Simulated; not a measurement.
Values are calculated unless marked as measured or tabulated.
Coulomb parameter of the 5f shell of the plutonium ion Pu2+ in the model configuration [Rn] 5f4.5 6d1.5, as a second difference U = [E(n + 0.5) + E(n - 0.5) - 2 E(n)] / (0.5)^2 with all orbitals relaxed. "Bare": the charge of the atom changes with n. "Screened": the 6d shell takes up the change at fixed total charge, which measures U(5f,5f) + U(6d,6d) - 2 U(5f,6d). Level of theory: scalar-relativistic Kohn-Sham, PBE, spin-unpolarised, spherical densities, finite nucleus; Fermi nuclear charge, rms radius 5.8948 fm (a radial shooting solver on a logarithmic mesh with Libxc functionals).

case              configuration  E - E(n) (eV)
start          [Rn] 5f4.5 6d1.5          0.000
bare +0.5        [Rn] 5f5 6d1.5         -8.661
bare -0.5        [Rn] 5f4 6d1.5         11.895
screened +0.5      [Rn] 5f5 6d1         -2.423
screened -0.5      [Rn] 5f4 6d2          3.028

U(bare) = 12.937 eV, U(screened by 6d) = 2.421 eV, against the Slater integral F0(5f,5f) = 19.292 eV with frozen orbitals.

Time and hardware: 5 timed runs behind this took 0.13 to 0.16 s of wall time each (median 0.14 s), on one thread (processor not recorded).
